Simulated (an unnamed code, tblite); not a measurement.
Cost and result up the ladder for Be(vinyl)2 (C₄H₆Be) (11 atoms). Charge 0, multiplicity 1. Geometry: PBE0-D4/def2-SVP.

```xyz
11

Be   -0.253    0.407    0.033
C    -1.421   -0.415    0.903
C    -1.118   -1.276    1.891
H    -2.498   -0.292    0.707
H    -0.082   -1.489    2.186
H    -1.880   -1.820    2.466
C     0.939    1.192   -0.839
C     1.500    0.661   -1.942
H     1.324    2.183   -0.552
H     1.206   -0.321   -2.334
H     2.283    1.171   -2.519
```

The unnamed code on 2 threads of Arm Neoverse N1 on a shared host; xTB runs through tblite. Times are rough, summed over both states, and most runs start from the orbitals of an earlier one. PBE0-D4/def2-TZVP serves as the yardstick here, not as an exact answer. The other state is a triplet.

The xTB rows come from tblite.

xTB has no spin-polarisation term.

```json
{"level": "GFN2-xTB", "functions": "26"}
{"level": "GFN1-xTB", "functions": "32"}
{"level": "PBE-D4/def2-TZVP", "functions": "179", "wall time": "10 s"}
{"level": "PBE0-D4/def2-TZVP", "functions": "179", "wall time": "14 s"}
{"level": "r2SCAN-D4/def2-TZVP", "functions": "179", "wall time": "20 s"}
```

Question: Estimate what each level gives for the vertical triplet (eV).

Answer: 
```tsv
level	vertical triplet (eV)	difference from PBE0-D4/def2-TZVP (eV)
GFN2-xTB	3.72	-0.14
GFN1-xTB	4.10	0.25
PBE-D4/def2-TZVP	4.03	0.18
PBE0-D4/def2-TZVP	3.85	0.00
r2SCAN-D4/def2-TZVP	3.75	-0.11
```
